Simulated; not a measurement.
Z-matrix (Å, degrees):
```
Si
C 1 1.894
H 1 1.482 2 110.2
H 1 1.483 2 111.1 3 122.5
H 1 1.485 2 106.5 3 -118.7
C 2 1.338 1 122.6 3 -57.6
O 2 1.355 1 114.2 3 122.0
S 6 1.754 2 120.0 1 -7.0
H 6 1.089 2 121.7 1 179.3
H 7 0.965 2 109.7 1 179.5
H 8 1.347 6 98.8 2 110.1
```

The species carries charge 0 and has multiplicity 1.

Q: List the PBE/def2-TZVPP orbital energies in eV (the Gaussian-basis code of the program). (Best estimate.)

A: the program gave: Occupied: -2395.99, -1779.51, -511.51, -270.65, -269.63, -208.91, -155.09, -154.98, -154.80, -137.28, -94.02, -94.00, -93.99, -26.98, -20.09, -17.38, -15.44, -13.41, -12.20, -11.42, -10.27, -9.71, -8.64, -8.34, -8.29, -8.07, -6.28, -5.64. Lowest empty: -1.46, -0.41, -0.11, 0.21, 0.44, 0.99, 1.23, 1.49.
